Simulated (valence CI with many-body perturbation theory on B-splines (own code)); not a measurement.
# Ac17+: E2, M1 decay

Calculated by valence CI with perturbative core correlation (CI+MBPT): four valence electrons over a frozen Dirac-Fock core [Xe] 4f14, radial functions for each j: 9 s, 9 p, 10 d, 8 f, 5 g, 3 h, 1 i, with the one-electron correlation potential Σ1 (screened to all orders), the two-electron term Σ2, the three-electron term Σ3, Breit, model QED; selected single and double excitations, second order for the rest (own B-spline code, finite nucleus).

No measured levels were compared; by estimate terms of the open shell hold to 2 to 4 % of their energy, and close levels can change places. The list stops below the first excitations out of the core. Only levels of the ground parity were solved; by the run's estimate the other parity begins above the list, which can be wrong where configurations are misplaced.

Lines 1 to 50 of 119 in falling wavelength, among levels below 553530 cm⁻¹, chosen from the decays that carry over 1 % of a level's rate. Wavelengths and rates use the calculated energies, so an error of 3000 cm⁻¹ moves a line at 1835 nm by 55 % and its rate by three times that or more. Electric multipoles are in the length gauge, E1 and E2 with the static RPA response of the core. Weak lines are less certain than strong ones. Lines between different terms over intervals too small for the method are left out, as are lines whose strength nearly cancels. The highest levels of a list are the least certain.

Levels are named by their leading jj configuration (3d3/2^4 stands for four electrons in 3d with j = 3/2), which in mixed levels can hold well under half, so a name can repeat and another be missing. Letters in brackets count levels of one name in rising energy.

```tsv
λ vac (nm)	Upper	Lower	Type	A (s⁻¹)	Branch %
1835	(5d3/2^3 5d5/2) J=3	(5d3/2^3 5d5/2) J=4	M1	1.73e+00	25.9
1727	(5d3/2^2 5d5/2^2) J=6	(5d3/2^2 5d5/2^2) J=5	M1	1.55e+00	65.6
1547	(5d3/2^3 5d5/2) J=3	(5d3/2^3 5d5/2) J=2	M1	4.93e+00	73.8
519.6	(5d3/2^2 5d5/2^2) J=1	(5d3/2^2 5d5/2^2) J=0 [a]	M1	9.36e+01	2.2
506.6	(5d3/2^3 5d5/2) J=2	(5d3/2^3 5d5/2) J=1	M1	1.88e+02	97.4
487.5	(5d3/2^2 5d5/2^2) J=4 [b]	(5d3/2^2 5d5/2^2) J=3 [a]	M1	6.75e+01	8.2
443.9	(5d3/2^2 5d5/2^2) J=2 [d]	(5d3/2^2 5d5/2^2) J=2 [c]	M1	8.34e+01	10.9
438.2	(5d3/2^2 5d5/2^2) J=4 [b]	(5d3/2^2 5d5/2^2) J=4 [a]	M1	1.17e+01	1.4
416.2	(5d3/2 5d5/2^3) J=3 [c]	(5d3/2 5d5/2^3) J=2 [a]	M1	9.79e+01	1.9
401.0	(5d3/2 5d5/2^3) J=3 [b]	(5d3/2 5d5/2^3) J=3 [a]	M1	7.66e+01	1.2
398.2	(5d3/2^2 5d5/2^2) J=2 [b]	(5d3/2^2 5d5/2^2) J=2 [a]	M1	9.87e+01	8.8
389.1	(5d3/2^2 5d5/2^2) J=4 [c]	(5d3/2^2 5d5/2^2) J=3 [b]	M1	5.54e+01	2.1
329.6	(5d3/2 5d5/2^3) J=1 [b]	(5d3/2 5d5/2^3) J=0	M1	1.93e+02	2.4
313.6	(5d3/2 5d5/2^3) J=2 [b]	(5d3/2 5d5/2^3) J=2 [a]	M1	1.17e+02	1.9
288.3	(5d3/2^2 5d5/2^2) J=0 [b]	(5d3/2 5d5/2^3) J=1 [a]	M1	2.45e+02	6.1
264.1	(5d3/2^2 5d5/2^2) J=4 [c]	(5d3/2^2 5d5/2^2) J=5	M1	6.68e+01	2.5
263.7	(5d3/2 5d5/2^3) J=1 [b]	(5d3/2 5d5/2^3) J=1 [a]	M1	1.04e+02	1.3
240.2	(5d3/2^2 5d5/2^2) J=4 [a]	(5d3/2^3 5d5/2) J=3	M1	3.75e+02	12.0
237.8	(5d3/2^2 5d5/2^2) J=2 [d]	(5d3/2^2 5d5/2^2) J=2 [b]	M1	1.38e+02	17.9
229.3	(5d3/2 5d5/2^3) J=3 [a]	(5d3/2^2 5d5/2^2) J=4 [b]	M1	2.82e+02	2.9
228.2	(5d3/2^2 5d5/2^2) J=2 [d]	(5d3/2^2 5d5/2^2) J=3 [b]	M1	7.35e+01	9.6
227.6	(5d3/2^2 5d5/2^2) J=3 [a]	(5d3/2^3 5d5/2) J=3	M1	1.84e+03	55.6
224.9	(5d3/2 5d5/2^3) J=2 [a]	(5d3/2^2 5d5/2^2) J=2 [c]	M1	4.00e+02	4.6
224.0	(5d3/2^2 5d5/2^2) J=2 [c]	(5d3/2^2 5d5/2^2) J=2 [a]	M1	1.86e+02	2.9
221.0	(5d3/2 5d5/2^3) J=3 [c]	(5d3/2 5d5/2^3) J=4 [a]	M1	2.69e+02	5.2
218.4	(5d3/2 5d5/2^3) J=1 [b]	(5d3/2^2 5d5/2^2) J=2 [d]	M1	1.16e+03	14.4
218.1	(5d3/2^2 5d5/2^2) J=4 [c]	(5d3/2^2 5d5/2^2) J=3 [a]	M1	6.56e+01	2.5
217.5	(5d3/2 5d5/2^3) J=2 [b]	(5d3/2 5d5/2^3) J=1 [a]	M1	1.38e+02	2.2
217.5	(5d3/2 5d5/2^3) J=3 [c]	(5d3/2^2 5d5/2^2) J=2 [d]	M1	2.26e+02	4.4
212.4	(5d3/2^2 5d5/2^2) J=4 [a]	(5d3/2^3 5d5/2) J=4	M1	2.75e+03	88.0
211.9	(5d3/2^2 5d5/2^2) J=2 [a]	(5d3/2^3 5d5/2) J=2	M1	1.13e+03	18.3
210.2	(5d3/2^3 5d5/2) J=1	(5d3/2^4) J=0	M1	2.98e+03	100.0
209.9	(5d3/2 5d5/2^3) J=3 [b]	(5d3/2^2 5d5/2^2) J=2 [c]	M1	8.62e+01	1.4
207.7	(5d3/2^2 5d5/2^2) J=4 [c]	(5d3/2^2 5d5/2^2) J=4 [a]	M1	9.62e+02	36.1
200.3	(5d3/2 5d5/2^3) J=1 [a]	(5d3/2^2 5d5/2^2) J=2 [b]	M1	4.95e+02	3.8
198.4	(5d3/2^2 5d5/2^2) J=3 [a]	(5d3/2^3 5d5/2) J=2	M1	1.47e+03	44.3
193.6	(5d3/2^2 5d5/2^2) J=2 [d]	(5d3/2^2 5d5/2^2) J=1	M1	8.08e+00	1.1
189.6	(5d3/2 5d5/2^3) J=5	(5d3/2^2 5d5/2^2) J=4 [b]	M1	1.63e+03	35.0
186.3	(5d3/2 5d5/2^3) J=2 [b]	(5d3/2 5d5/2^3) J=3 [a]	M1	3.90e+02	6.3
185.8	(5d3/2 5d5/2^3) J=2 [b]	(5d3/2^2 5d5/2^2) J=2 [d]	M1	2.16e+02	3.5
176.3	(5d3/2 5d5/2^3) J=4 [a]	(5d3/2^2 5d5/2^2) J=5	M1	3.54e+02	4.5
174.3	(5d3/2^2 5d5/2^2) J=5	(5d3/2^3 5d5/2) J=4	M1	1.77e+03	99.4
168.1	(5d3/2 5d5/2^3) J=5	(5d3/2^2 5d5/2^2) J=6	M1	9.04e+02	19.4
168.0	(5d3/2 5d5/2^3) J=1 [a]	(5d3/2^2 5d5/2^2) J=1	M1	2.35e+03	18.1
161.7	(5d3/2 5d5/2^3) J=6	(5d3/2^2 5d5/2^2) J=6	M1	1.86e+03	44.5
159.5	(5d3/2^2 5d5/2^2) J=1	(5d3/2^3 5d5/2) J=2	M1	4.12e+03	96.0
158.4	(5d3/2^2 5d5/2^2) J=6	(5d3/2^3 5d5/2) J=4	E2	8.11e-01	34.4
158.2	(5d3/2^2 5d5/2^2) J=0 [a]	(5d3/2^3 5d5/2) J=1	M1	1.01e+04	100.0
156.3	(5d3/2^2 5d5/2^2) J=2 [d]	(5d3/2^2 5d5/2^2) J=3 [a]	M1	4.40e+01	5.7
156.2	(5d3/2 5d5/2^3) J=2 [a]	(5d3/2^2 5d5/2^2) J=2 [b]	M1	1.80e+03	20.6
```

Timing: the run behind this took 4.2 min on one thread of Intel Xeon Platinum 8259CL (Skylake/Cascade Lake). The host was shared with other jobs.
